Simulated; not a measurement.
`[SiH3]BCl` + `[ZnH2]` → `Cl[BH][ZnH]` + SiH₄  (formal exchange of groups at a B–Si bond)

Computed with an electronic-structure code on PBE0-D4/def2-TZVP structures; ΔE is electronic, products minus reactants. CBS: MP2 limit from def2 TZ/QZ plus the TZ coupled-cluster correction, frozen cores. This one scheme is used for every species. Functionals use def2-TZVPP. Scalar relativity is left out up to krypton.

| level | ΔE (kJ/mol) |
| --- | --- |
| BLYP-D4 | 1.1 |
| B97M-V | 12.9 |

(1) What does CCSD(T)/CBS give? (An estimate is asked.)

(2) What do rigid-rotor, harmonic-oscillator terms from PBE0-D4/def2-TZVP frequencies (298.15 K, 1 bar) make of the CCSD(T)/CBS value? (Estimate.)

Largest T1 diagnostic among the species: 0.016.

Answers

(1) The calculation gave: -2.2 kJ/mol. The listed levels differ from it by 3.3, 15.1 kJ/mol.

(2) The program gave: ΔZPE = +2.8 kJ/mol, ΔH = -0.1 kJ/mol, ΔS = -8 J/(mol·K), ΔG = +2.3 kJ/mol. Modes under 50 cm⁻¹ make the entropy rough.

Leaving LDA and LC-ωPBE aside and taking each functional with its dispersion term where it has one, the values, not all of them listed here, spread over 14.7 kJ/mol, from B2PLYP to B97M-V. LDA lies +4.4 kJ/mol from PBE without D4. At CCSD(T), def2-SVP lies −5.8 kJ/mol from the extrapolated value and def2-TZVPP +2.0 kJ/mol. The D4 term adds +3.0 kJ/mol with B3LYP and +1.7 kJ/mol with PBE0; it sums over pairs of atoms, weighted by their polarisabilities, and B3LYP, whose exchange is more repulsive, gets the larger term.

B3LYP here is the variant with VWN-RPA as its local correlation; programs differ in this.

Wall times of runs on species here (3 to 7 atoms): CCSD(T)/def2-SVP single point (2 runs), 0.15 to 0.85 s each; PBE0-D4/def2-TZVPP single point (4 runs), 0.45 to 2.5 s each; B97M-V/def2-TZVPP single point (4 runs), 1.8 to 8.5 s each; PBE0-D4/def2-TZVP vibrational analysis (4 runs), 9 to 56 s each. They ran on 2 threads of AMD EPYC 7R13 or Arm Neoverse V1 (where recorded). Some hosts were shared, so the times are rough. The program was a development build.
